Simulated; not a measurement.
The numbers below are computed, except where a source is named.
Es3+, configuration [Hg] 5f10 6p4 6f2 (not the ground configuration).

Level of theory: Dirac Kohn-Sham, LDA (Slater exchange, Perdew-Wang correlation), spin-unpolarised, spherical densities, point nucleus; open shells fill j = l - 1/2 first (a radial shooting solver on a logarithmic mesh with Libxc functionals).

Energy parts (eV):
part                       energy
total                  -924796.66
kinetic                1189824.74
electron-nucleus      -2437256.60
Hartree                 337116.05
exchange-correlation    -14480.85

Orbitals (lengths in bohr, moments of r in powers of bohr; <r^-3> diverges for s and p1/2; r(90%) holds 90 % of the orbital's charge):
\begin{tabular}{lrrrrrr}
orbital & occ. & eigenvalue (eV) & <r^-3> & <r> & <r^2> & r(90%) \\ \hline
1s1/2 & 2 & -138916.0 & - & 0.01217 & 0.0002106 & 0.0228 \\
2s1/2 & 2 & -26729.67 & - & 0.05023 & 0.003066 & 0.0800 \\
2p1/2 & 2 & -25827.27 & - & 0.04025 & 0.002077 & 0.0689 \\
2p3/2 & 4 & -20275.27 & 46250 & 0.05149 & 0.003235 & 0.0838 \\
3s1/2 & 2 & -6932.040 & - & 0.1314 & 0.01993 & 0.195 \\
3p1/2 & 2 & -6523.585 & - & 0.1229 & 0.01777 & 0.187 \\
3p3/2 & 4 & -5219.701 & 11850 & 0.1430 & 0.02381 & 0.214 \\
3d3/2 & 4 & -4595.252 & 2126 & 0.1227 & 0.01769 & 0.191 \\
3d5/2 & 6 & -4343.056 & 1562 & 0.1285 & 0.01927 & 0.198 \\
4s1/2 & 2 & -1869.629 & - & 0.2837 & 0.09105 & 0.407 \\
4p1/2 & 2 & -1682.217 & - & 0.2809 & 0.09001 & 0.408 \\
4p3/2 & 4 & -1329.611 & 3255 & 0.3196 & 0.1160 & 0.461 \\
4d3/2 & 4 & -1038.514 & 557.4 & 0.3134 & 0.1132 & 0.464 \\
4d5/2 & 6 & -975.6736 & 397.1 & 0.3245 & 0.1211 & 0.479 \\
4f5/2 & 6 & -591.6846 & 102.5 & 0.3077 & 0.1101 & 0.473 \\
4f7/2 & 8 & -574.3404 & 94.93 & 0.3130 & 0.1138 & 0.480 \\
5s1/2 & 2 & -461.4988 & - & 0.5775 & 0.3732 & 0.814 \\
5p1/2 & 2 & -384.7827 & - & 0.5956 & 0.3988 & 0.847 \\
5p3/2 & 4 & -293.6835 & 835.7 & 0.6772 & 0.5150 & 0.963 \\
5d3/2 & 4 & -182.6997 & 122.3 & 0.7414 & 0.6243 & 1.08 \\
5d5/2 & 6 & -169.1986 & 85.46 & 0.7691 & 0.6718 & 1.12 \\
6s1/2 & 2 & -99.9781 & - & 1.249 & 1.737 & 1.77 \\
6p1/2 & 2 & -76.3759 & - & 1.369 & 2.095 & 1.95 \\
6p3/2 & 2 & -60.4231 & 141.4 & 1.585 & 2.806 & 2.26 \\
5f5/2 & 6 & -47.9675 & 12.29 & 1.049 & 1.311 & 1.64 \\
5f7/2 & 4 & -45.9856 & 11.10 & 1.075 & 1.378 & 1.68 \\
6d3/2 & 0 & -33.2246 & 13.64 & 2.064 & 4.809 & 3.01 \\
6d5/2 & 0 & -31.7352 & 9.455 & 2.145 & 5.189 & 3.13 \\
7s1/2 & 0 & -30.7451 & - & 2.757 & 8.431 & 3.88 \\
7p1/2 & 0 & -24.5316 & - & 3.132 & 10.89 & 4.41 \\
7p3/2 & 0 & -21.4172 & 29.06 & 3.521 & 13.74 & 4.94 \\
6f5/2 & 2 & -13.1604 & 0.7046 & 3.955 & 17.57 & 5.76 \\
6f7/2 & 0 & -13.0455 & 0.6709 & 3.999 & 17.95 & 5.81 \\
7f5/2 & 0 & -7.0935 & 0.3444 & 7.322 & 60.84 & 10.4 \\
7f7/2 & 0 & -7.0370 & 0.3267 & 7.384 & 61.84 & 10.5 \\
\end{tabular}

The highest occupied level is 6f5/2 at -13.160 eV. The configuration is held as typed, so some empty levels lie below it. Summed over all electrons, <r^2> = 75.88 bohr^2, which gives a Langevin (diamagnetic) susceptibility term of -60.1 x 10^-6 cm^3/mol. The density falls to 0.001 e/bohr^3 at r = 5.14 bohr.

Timing: the run behind this needed 0.27 s of wall time on one thread (processor not recorded).
